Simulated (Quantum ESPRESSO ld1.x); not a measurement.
Cr III, 22 electrons, occupied as [Ar] 3d2 4p2 (not the ground configuration). Method: scalar-relativistic Kohn-Sham, exchange-only LDA, spin-polarised, spherical densities, point nucleus; open shells are filled with parallel spins first; computed with ld1.x of Quantum ESPRESSO 7.5.

Normalised radial functions P(r) = r R(r), r in bohr:

```
   r/bohr * 3d down, o 4s down, + 4p down (the largest magnitude, 0.96, reaches the edge; | marks zero, & curves that meet)
  0.00369                             &o
 0.004922                             &o
 0.006512                             & o
 0.008686                             & o
  0.01149                             &  o
  0.01533                             &  o
  0.02028                             *+ o
  0.02705                             *+  o
  0.03579                             *+  o
  0.04774                             * +o
  0.06316                             |*o+
  0.08424                             o*  +
   0.1115                          o  | *  +
   0.1487                       o     |   * +
   0.1967                      o      |    + *
   0.2624                        o    |  +       *
   0.3471                            +o               *
    0.463                       +     |      o              *
   0.6126                    +        |          o              *
   0.8171                     +       |       o                  *
     1.09                            &|                       *
    1.442                o            |       +         *
    1.923         o                   |          *    +
    2.545          o                  |    *            +
    3.394                 o           | *            +
     4.49                       o     *        +
    5.989                           o *   +
    7.924                             &+
    10.57                             &
    13.98                             &
```

3d down (empty): eigenvalue -33.675 eV, 0 radial nodes, <r> = 1.05 bohr, 90 % of the charge inside 1.73 bohr. 4s down (empty): eigenvalue -19.729 eV, 3 radial nodes at r = 0.0828, 0.349, 1.06 bohr, <r> = 2.43 bohr, 90 % of the charge inside 3.57 bohr. 4p down (empty): eigenvalue -13.546 eV, 2 radial nodes at r = 0.319, 1.14 bohr, <r> = 2.89 bohr, 90 % of the charge inside 4.33 bohr.

Time and hardware: the run behind this took 0.85 s (wall time) on one thread (processor not recorded).
